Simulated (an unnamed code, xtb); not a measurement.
PBE against PBE0 for AlCl(CH3)2, multiplicity 1. Each level is taken at its own relaxed geometries (xtb for GFN2-xTB; the unnamed code for the rest; where no basis is named, def2-TZVP; DFT functionals carry a dispersion term only where D3 is named).

The structure compared is the lowest at PBE0 among those that both levels reach and that pass the checks made (modes over 15 cm⁻¹, clear bonding, no singlet with degenerate open orbitals and, where defined, T1 under 0.022 for singlets or 0.03 for open shells and <S²> within 0.1 of the pure value). Its geometry at PBE:

```xyz
10

Al     0.5700     0.0000    -0.1117
Cl     2.6601     0.0003    -0.5265
C     -0.2837     1.7513     0.0576
H     -0.1752     2.3277    -0.8749
H     -1.3558     1.6784     0.2908
H      0.2000     2.3457     0.8487
C     -0.2838    -1.7514     0.0558
H     -0.1660    -2.3318    -0.8730
H      0.1924    -2.3421     0.8542
H     -1.3582    -1.6782     0.2788
```
Charge 0, spin multiplicity 1.

```csv
quantity,GFN2-xTB,PBE,PBE0
mean Cl–Al bond (Å),2.039,2.131,…
mean C–Al bond (Å),1.993,1.956,…
mean C–H bond (Å),1.094,1.101,…
highest mode (cm⁻¹),2972,3054,…
harmonic zero-point energy (kcal/mol),43.75,44.20,…
```

### Question
Estimate the withheld PBE0 values from the levels shown.

### Answer

- mean Cl–Al bond (Å), PBE0: 2.116
- mean C–Al bond (Å), PBE0: 1.943
- mean C–H bond (Å), PBE0: 1.094
- highest mode (cm⁻¹), PBE0: 3134
- harmonic zero-point energy (kcal/mol), PBE0: 45.41

PBE − PBE0: mean Cl–Al bond (Å) +0.015; mean C–Al bond (Å) +0.012; mean C–H bond (Å) +0.007; highest mode (cm⁻¹) -80; harmonic zero-point energy (kcal/mol) -1.20.

The ab initio and DFT runs are restricted. Only some starts were tried; other isomers or loose complexes may lie lower. Modes are matched by rank, not by symmetry. 

PBE0 is itself an approximate functional, so these are differences between two approximations. Differences are taken before rounding.
Bonds are judged by distance (1.2 times the sum of covalent radii, 1.32 for bridging hydrogen, 1.5 where pieces are held stiffly; atoms across a flat four-ring of two O, N, S or halogen bridges, and doubly bridged s-block atoms, are not joined).
